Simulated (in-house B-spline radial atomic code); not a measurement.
HSE06 excitations of Lv V (Lv4+)

Method: HSE06. Computed with a B-spline radial code for spherical atoms: linear response of the closed shell [Rn] 5f14 6d10 7s2 with the functional's adiabatic kernel; scalar-relativistic (spin-free one-electron X2C), finite nucleus, no spin-orbit coupling, no double excitations, S, P, D and F terms only; shells from n = 5 respond. Only terms of natural parity with L up to 3 were computed.

The configuration is carried over from the isoelectronic series.

Spin-orbit coupling is strong here, so these LS terms don't match observed levels.

Command:
```bash
python run_td.py task.json out
```
Settings (radii: box in bohr, nucleus in fm):
```
Z                        116
electrons                112
configuration            [Rn] 5f14 6d10 7s2
hamiltonian              x2c
method                   hse06
box_radius               19.1
rms_radius               6.12259
intervals                70
```

Run time, properties included: 3.2 s on 1 thread of Intel(R) Xeon(R) 6975P-C (Granite Rapids), with other jobs on the host.

The lowest states, in the order of their Tamm-Dancoff energies; the method's threshold (minus the highest occupied level) is 57.60 eV. Labels give the largest channel, * marks a mixed state, and oscillator strengths are full-response dipole values. Semilocal kernels can invert the small singlet-triplet splittings of Rydberg terms. Energies in eV:

```csv
state,full response,Tamm-Dancoff,oscillator strength
7s → 7p 3P,18.723,18.797,-
7s → 7p 1P,21.043,21.275,1.31
6d → 7p 3P,26.023,26.065,-
6d → 7p 3F,26.182,26.227,-
6d → 7p 1F,26.828,26.833,-
6d → 7p 1P,27.999,28.181,1.68
7s → 8s 3S,?,?,-
7s → 8s 1S,33.59,33.62,-
7s → 7d 3D,34.59,34.60,-
7s → 7d 1D,34.91,34.92,-
7s → 6f 3F,35.55,35.58,-
7s → 6f 1F,36.48,36.50,-
7s → 8p 3P,39.36,39.37,-
7s → 8p 1P,39.63,39.64,0.0113
6d → 8s 3D,40.52,40.53,-
6d → 8s 1D,40.74,40.75,-
6d → 7d 3S,41.60,41.61,-
6d → 7d 3D,42.19,42.20,-
6d → 6f 3P,?,?,-
6d → 7d 1D,42.48,42.49,-
6d → 6f 3F,43.14,43.16,-
6d → 6f 1F,44.00,44.02,-
```

Q: Where does 6d → 6f 3P lie?

A: At 42.42 eV in full response, 42.46 eV in Tamm-Dancoff.

Q: Where does 7s → 8s 3S lie?

A: At 32.98 eV in full response, 32.99 eV in Tamm-Dancoff.

Q: How large is the singlet-triplet splitting of 7s → 7p (P terms) in Tamm-Dancoff?

A: 2.48 eV, from the unrounded values.

Q: What polarisabilities and dispersion coefficient does the method give?

A: Dipole 7.311 bohr³, quadrupole 15.62 bohr⁵, C6 56.34 hartree·bohr⁶ for two such species.
